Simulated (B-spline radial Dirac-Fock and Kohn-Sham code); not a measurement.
## Compton profile of Np⁺

System: neptunium as Np⁺ in the configuration 1s2 2s2 2p6 3s2 3p6 3d10 4s2 4p6 4d10 4f14 5s2 5p6 5d10 5f4 6s2 6p6 6d1 7s1.

Level of theory: the impulse approximation on Dirac-Fock densities; an atomic code on a B-spline grid. pz is in atomic units of momentum; subshell profiles are per electron, for a selection of subshells; open shells are spread over both j values by their weights.

```
  pz   J total   J 4f5/2   J 4f7/2   J 5d5/2   J 7s1/2
   0     11.99    0.0462    0.0469     0.146      1.60
 0.1     11.80    0.0462    0.0469     0.146      1.43
0.15     11.59    0.0462    0.0469     0.146      1.25
0.22     11.23    0.0462    0.0469     0.146     0.939
0.32     10.70    0.0462    0.0469     0.146     0.529
0.47     10.03    0.0462    0.0469     0.146     0.179
0.68     9.240    0.0462    0.0469     0.146    0.0844
   1     7.915    0.0462    0.0469     0.145    0.0675
 1.5     6.305    0.0462    0.0469     0.139    0.0145
 2.2     5.131    0.0462    0.0469     0.117   0.00559
 3.2     3.789    0.0460    0.0467    0.0651   0.00284
 4.7     2.558    0.0446    0.0451    0.0155  0.000603
 6.8     1.857    0.0382    0.0384   0.00573  0.000386
  10     1.106    0.0230    0.0227   0.00354  7.19e-05
  15    0.5467   0.00720   0.00691  0.000522  3.92e-05
  22    0.2567   0.00119   0.00111  0.000376  6.70e-06
  32    0.1083  0.000105  9.35e-05  0.000142  4.45e-06
  47   0.03954  4.89e-06  4.05e-06  1.92e-05    < 1e-6
  69   0.01367    < 1e-6    < 1e-6  1.36e-06    < 1e-6
 100  0.004796    < 1e-6    < 1e-6    < 1e-6    < 1e-6
 150  0.001383    < 1e-6    < 1e-6    < 1e-6    < 1e-6
```

J(0) = 11.99. The 6p3/2 subshell gives the largest part, 15 %.

Mean momentum ⟨p⟩ by subshell (a.u.): 1s1/2 114, 2s1/2 40.4, 2p1/2 52.3, 2p3/2 41.9, 3s1/2 20.0, 3p1/2 23.8, 3p3/2 20.6, 3d3/2 24.8, 3d5/2 23.8, 4s1/2 10.7, 4p1/2 12.0, 4p3/2 10.7, 4d3/2 12.1, 4d5/2 11.7, 4f5/2 12.8, 4f7/2 12.6, 5s1/2 5.33, 5p1/2 5.74, 5p3/2 5.13, 5d3/2 5.20, 5d5/2 5.02, 5f5/2 3.79, 5f7/2 3.69, 6s1/2 2.25, 6p1/2 2.28, 6p3/2 1.95, 6d3/2 1.39, 6d5/2 1.33, 7s1/2 0.694.

Values without a named source are computed, but for edge energies of neutral atoms, which are taken from tables.
